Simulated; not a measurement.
## Molecular dynamics of H4O3Si

The input (input.yaml):

```yaml
crystal:
  periodic: [false, false, false]
  atoms:
    - { symbol: Si, position_ang: [-0.351935, 0.020212, 0.530181] }
    - { symbol: H, position_ang: [0.909841, -0.134346, 1.525309] }
    - { symbol: O, position_ang: [1.493733, -0.009658, 0.403692] }
    - { symbol: H, position_ang: [1.941629, -0.762599, 0.026912] }
    - { symbol: O, position_ang: [-0.869328, 1.341723, -0.284798] }
    - { symbol: H, position_ang: [-1.11637, 1.234867, -1.192492] }
    - { symbol: O, position_ang: [-0.818072, -1.24704, -0.432994] }
    - { symbol: H, position_ang: [-0.9598, -2.091659, -0.036511] }
basis:
  gaussian: { orbitals: def2-SVP }
hamiltonian:
  xc: hf
md:
  timestep: 0.5
  n_steps: 200
  ensemble: nve
  temperature: 100.0
  initial_velocities: maxwell_boltzmann
  seed: 10268
```

Launched with:

```bash
$ dft run input.yaml --threads 1 --pin off --max-ram 2048MiB --backend cpu --events-out ev --progress --plain --runs-dir out
```

It starts at the highest image of a converged band. Of that band: Neighbouring images differ by up to 3.0 eV, so the band resolves the path poorly. A vibrational analysis at the climbing image gives one clearly imaginary mode, 2020i cm⁻¹: a first-order saddle point.

Output, in part (one step line in 7, the closing report, with atoms numbered from 0):

```
md step     0: t =     0.00 fs  T =   100.0 K  F+E_penalty+E_count = -14029.19227882 eV  E_kin = 0.077556 eV  conserved = -14029.11472282 eV  (33 SCF iters)
md step     7: t =     3.50 fs  T =    84.9 K  F+E_penalty+E_count = -14029.18034046 eV  E_kin = 0.065878 eV  conserved = -14029.11446216 eV  (25 SCF iters)
md step    14: t =     7.00 fs  T =   148.6 K  F+E_penalty+E_count = -14029.22873641 eV  E_kin = 0.115231 eV  conserved = -14029.11350526 eV  (24 SCF iters)
md step    21: t =    10.50 fs  T =  1058.2 K  F+E_penalty+E_count = -14029.93221646 eV  E_kin = 0.820688 eV  conserved = -14029.11152821 eV  (23 SCF iters)
md step    28: t =    14.00 fs  T =  3759.9 K  F+E_penalty+E_count = -14032.03423473 eV  E_kin = 2.916048 eV  conserved = -14029.11818653 eV  (23 SCF iters)
md step    35: t =    17.50 fs  T =  4431.2 K  F+E_penalty+E_count = -14032.55450119 eV  E_kin = 3.436691 eV  conserved = -14029.11780988 eV  (22 SCF iters)
md step    42: t =    21.00 fs  T =  3044.7 K  F+E_penalty+E_count = -14031.47670301 eV  E_kin = 2.361349 eV  conserved = -14029.11535437 eV  (23 SCF iters)
md step    49: t =    24.50 fs  T =  1832.9 K  F+E_penalty+E_count = -14030.53653951 eV  E_kin = 1.421547 eV  conserved = -14029.11499205 eV  (23 SCF iters)
md step    56: t =    28.00 fs  T =  1490.0 K  F+E_penalty+E_count = -14030.27304785 eV  E_kin = 1.155604 eV  conserved = -14029.11744356 eV  (22 SCF iters)
md step    63: t =    31.50 fs  T =  1101.9 K  F+E_penalty+E_count = -14029.95950071 eV  E_kin = 0.854571 eV  conserved = -14029.10492941 eV  (22 SCF iters)
md step    70: t =    35.00 fs  T =  4552.7 K  F+E_penalty+E_count = -14032.65603854 eV  E_kin = 3.530918 eV  conserved = -14029.12512101 eV  (22 SCF iters)
md step    77: t =    38.50 fs  T =  2957.8 K  F+E_penalty+E_count = -14031.40853909 eV  E_kin = 2.293942 eV  conserved = -14029.11459698 eV  (28 SCF iters)
md step    84: t =    42.00 fs  T =  1767.5 K  F+E_penalty+E_count = -14030.48424378 eV  E_kin = 1.370841 eV  conserved = -14029.11340301 eV  (24 SCF iters)
md step    91: t =    45.50 fs  T =  2198.8 K  F+E_penalty+E_count = -14030.81880027 eV  E_kin = 1.705295 eV  conserved = -14029.11350571 eV  (22 SCF iters)
md step    98: t =    49.00 fs  T =  3367.2 K  F+E_penalty+E_count = -14031.74274783 eV  E_kin = 2.611476 eV  conserved = -14029.13127139 eV  (22 SCF iters)
md step   105: t =    52.50 fs  T =  1334.1 K  F+E_penalty+E_count = -14030.15480680 eV  E_kin = 1.034699 eV  conserved = -14029.12010740 eV  (22 SCF iters)
md step   112: t =    56.00 fs  T =  3110.7 K  F+E_penalty+E_count = -14031.52970971 eV  E_kin = 2.412498 eV  conserved = -14029.11721158 eV  (22 SCF iters)
md step   119: t =    59.50 fs  T =  2012.2 K  F+E_penalty+E_count = -14030.67533136 eV  E_kin = 1.560597 eV  conserved = -14029.11473477 eV  (21 SCF iters)
md step   126: t =    63.00 fs  T =  2008.4 K  F+E_penalty+E_count = -14030.67193199 eV  E_kin = 1.557649 eV  conserved = -14029.11428343 eV  (22 SCF iters)
md step   133: t =    66.50 fs  T =  3421.1 K  F+E_penalty+E_count = -14031.76896374 eV  E_kin = 2.653235 eV  conserved = -14029.11572884 eV  (22 SCF iters)
md step   140: t =    70.00 fs  T =  3595.9 K  F+E_penalty+E_count = -14031.91820989 eV  E_kin = 2.788816 eV  conserved = -14029.12939425 eV  (22 SCF iters)
md step   147: t =    73.50 fs  T =  1909.1 K  F+E_penalty+E_count = -14030.60243575 eV  E_kin = 1.480629 eV  conserved = -14029.12180635 eV  (22 SCF iters)
md step   154: t =    77.00 fs  T =  1802.0 K  F+E_penalty+E_count = -14030.51217756 eV  E_kin = 1.397593 eV  conserved = -14029.11458506 eV  (32 SCF iters)
md step   161: t =    80.50 fs  T =  1607.4 K  F+E_penalty+E_count = -14030.36024112 eV  E_kin = 1.246643 eV  conserved = -14029.11359818 eV  (32 SCF iters)
md step   168: t =    84.00 fs  T =  2778.6 K  F+E_penalty+E_count = -14031.26927159 eV  E_kin = 2.154951 eV  conserved = -14029.11432018 eV  (32 SCF iters)
md step   175: t =    87.50 fs  T =  4656.7 K  F+E_penalty+E_count = -14032.73290165 eV  E_kin = 3.611537 eV  conserved = -14029.12136439 eV  (27 SCF iters)
md step   182: t =    91.00 fs  T =  3340.8 K  F+E_penalty+E_count = -14031.70699560 eV  E_kin = 2.590986 eV  conserved = -14029.11600965 eV  (22 SCF iters)
md step   189: t =    94.50 fs  T =  1344.9 K  F+E_penalty+E_count = -14030.15619343 eV  E_kin = 1.043062 eV  conserved = -14029.11313133 eV  (23 SCF iters)
md step   196: t =    98.00 fs  T =  1404.4 K  F+E_penalty+E_count = -14030.20282753 eV  E_kin = 1.089196 eV  conserved = -14029.11363170 eV  (22 SCF iters)
md step   200: t =   100.00 fs  T =  2329.8 K  F+E_penalty+E_count = -14030.92145527 eV  E_kin = 1.806878 eV  conserved = -14029.11457762 eV  (26 SCF iters)
Total energy: -14030.92145527 eV, -515.6268529811 hartree
Atom 0 at    -0.279603     0.020589     0.508774 Å, force     1.661973    -1.999317     0.266632 eV/Å
Atom 1 at     0.483119     0.101409     2.052501 Å, force    -3.845198    -0.049929    -0.913651 eV/Å
Atom 2 at     1.312097     0.002060     0.351682 Å, force     3.904128    -0.526743    -2.348061 eV/Å
Atom 3 at     1.823758    -0.274902    -0.414148 Å, force    -0.723561     0.399709     0.476046 eV/Å
Atom 4 at    -0.825215     1.307729    -0.337730 Å, force    -0.455825    -0.072245     1.356264 eV/Å
Atom 5 at    -0.324451     1.975617     0.107964 Å, force    -0.196386     1.056003    -0.584176 eV/Å
Atom 6 at    -0.828390    -1.314561    -0.383202 Å, force    -0.328650     1.879165     1.522200 eV/Å
Atom 7 at    -0.875894    -2.141131     0.048684 Å, force    -0.016480    -0.686642     0.224747 eV/Å
Dipole moment:     0.069567    -0.166734     0.255172 e Å
```

The run went to its last step. The conserved energy stayed within 3 meV per atom of its start (net change 0.018 meV per atom), so there is no drift, though single steps change it by up to 21 meV in the whole system, a sign of fast motions only just resolved. The kinetic energy rose, since the run started high on the potential surface and went downhill. A run of 0.1 ps of so small a system gives no equilibrium averages. The orbitals stay closed-shell, which can raise the energy where a bond breaks towards radicals; this wasn't checked here.

Between its relaxed ends the band would form H2–O3 and break Si1–H2, Si1–O3. These pairs go: H2–O3 1.27 → 1.89 Å, Si1–H2 1.61 → 1.72 Å, Si1–O3 1.85 → 1.60 Å. In the last frame they stand as before the step (other bonds may differ from the relaxed reactants and products). These pairs come and go: their bonding changes 8 times, last at 86 of 100 fs, so the outcome isn't settled. It ends as one piece, H4O3Si. Pairs count as bonded within 1.25 times the sum of covalent radii (0.12 Å more for H–H).

Last frame:

```xyz
8
Properties=species:S:1:pos:R:3
Si -0.280 0.021 0.509
H 0.483 0.101 2.053
O 1.312 0.002 0.352
H 1.824 -0.275 -0.414
O -0.825 1.308 -0.338
H -0.325 1.976 0.108
O -0.828 -1.315 -0.383
H -0.876 -2.141 0.049
```

Time of the run: 3.3 min on 1 thread of Arm Neoverse V1 (shared host), peak memory 0.13 GiB.
